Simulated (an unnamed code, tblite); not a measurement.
Spin states of Rh(CCH)(CO)4 (C6HO4Rh), formally d⁸, each relaxed with r2SCAN-D4/def2-SVP in the unnamed code. Electronic energies in the gas phase.

In the def2 sets Rh takes a core potential; there is no spin–orbit coupling. The xTB rows come from tblite.

Singlet geometry (C3v within 0.1 Å):

Cartesian coordinates in Å:
```
Rh 0.2409 -0.4805 0.0156
C -0.6618 1.3210 -0.0437
C -1.2089 2.4123 -0.0796
H -1.6903 3.3728 -0.1112
C 1.1046 -2.2039 0.0720
O 1.6165 -3.2253 0.1052
C 0.0599 -0.2780 1.9511
O -0.0900 -0.0707 3.0651
C 1.6970 0.4483 -0.8992
O 2.4923 1.0747 -1.4299
C -1.3098 -1.0624 -1.0219
O -2.2502 -1.3083 -1.6234
```

Triplet geometry (Cs within 0.1 Å):

```xyz
12

Rh    0.3770   -0.3199   -0.0352
C    -0.9649    1.1706   -0.1767
C    -1.8052    2.0661   -0.2363
H    -2.5162    2.8690   -0.3212
C     1.9540   -1.4555   -0.3345
O     2.8537   -2.1482   -0.4705
C    -0.5458   -1.3146    1.3968
O    -1.1856   -1.7799    2.2178
C     1.4205    1.0051    1.1771
O     1.9803    2.0088    1.1786
C    -0.6548   -1.1320   -1.6440
O    -0.9130   -0.9696   -2.7520
```

Run but left out: HF/STO-3G (triplet: ⟨S²⟩ 2.45, where a pure state has 2.00).

Only these spin states were relaxed.

| level | triplet − singlet (kcal/mol) | lowest of these |
| --- | --- | --- |
| GFN1-xTB | 62.9 | singlet |
| GFN2-xTB | 58.2 | singlet |
| HF/def2-TZVP | 23.2 | singlet |
| LDA (SPW92)/def2-TZVP | 54.6 | singlet |
| PBE-D4/def2-TZVP | 46.3 | singlet |
| r2SCAN-D4/def2-TZVP | 44.3 | singlet |
| PBE0-D4/def2-TZVP | 46.4 | singlet |

| state | donor atoms | mean metal–ligand distance (Å) | range (Å) | Mulliken spin on the metal (PBE0) |
| --- | --- | --- | --- | --- |
| singlet | 5 | 1.962 | 1.93–2.02 | 0 |
| triplet | 5 | 2.021 | 1.97–2.08 | 1.16 |

⟨S²⟩ at PBE0-D4/def2-TZVP: singlet 0.00 (pure 0.00), triplet 2.02 (pure 2.00).

Change of the triplet − singlet gap on mixing in exact exchange, in kcal/mol: PBE to PBE0 (25 % exact exchange) 0.1.

The xTB methods have no spin-polarisation term.

Run times (inputs of 12 atoms, wall time on Arm Neoverse N1), for example: PBE-D4/def2-TZVP single point in the unnamed code (2 runs), 12 to 18 s each on 4 threads; r2SCAN-D4/def2-TZVP single point in the unnamed code (2 runs), 18 to 41 s each on 4 threads; PBE0-D4/def2-TZVP single point in the unnamed code (2 runs), 19 to 48 s each on 4 threads; r2SCAN-D4/def2-SVP relaxation in the unnamed code (2 runs), 53 s to 3.5 min each on 4 threads. Each time covers all that its run computed. The hosts were shared, and the unnamed code was a development build.
